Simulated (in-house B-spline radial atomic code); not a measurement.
Whole-atom quantities along the 114-electron series, configuration [Rn] 5f14 6d10 7s2 7p2. Computed with a B-spline radial code for spherical atoms: non-relativistic Hartree-Fock, average of the configuration, point nuclei.

For ions that NIST doesn't list, the configuration is carried over from the isoelectronic series.

This level leaves out relativity, spin-orbit splitting included, which matters for heavy ions.

```csv
ion,Z,E/Z² (Eh),Σ<r²> (bohr²),n(0)/Z³ (bohr⁻³),Lamb diamagnetic shielding (ppm),repulsion over attraction
Fl,114,-3.285,105.66,0.72683,15748,0.15579
Mc+,115,?,?,?,?,?
Lv2+,116,?,?,?,?,?
Ts3+,117,-3.3164,71.146,0.72747,16285,0.15412
Og4+,118,-3.3267,65.31,0.72767,16463.1,0.1535
```

(1) Fill in the row of Mc+.

(2) Fill in the row of Lv2+.

(3) With what power of Z does the column «Σ<r²> (bohr²)» change over this range?

## Answers

(1) E/Z² (Eh): -3.2956; Σ<r²> (bohr²): 88.918; n(0)/Z³ (bohr⁻³): 0.72704; Lamb diamagnetic shielding (ppm): 15927.6; repulsion over attraction: 0.15527.

(2) E/Z² (Eh): -3.3061; Σ<r²> (bohr²): 78.608; n(0)/Z³ (bohr⁻³): 0.72726; Lamb diamagnetic shielding (ppm): 16106.5; repulsion over attraction: 0.15471.

(3) A fit of the logarithm of its size against log Z from Z = 114 to 118 has slope -13.76. Unscreened non-relativistic hydrogenic orbitals would give -2.

Cost: 5 timed runs behind this took 0.12 to 0.22 s of wall time each (median 0.13 s), on one thread (processor not recorded).
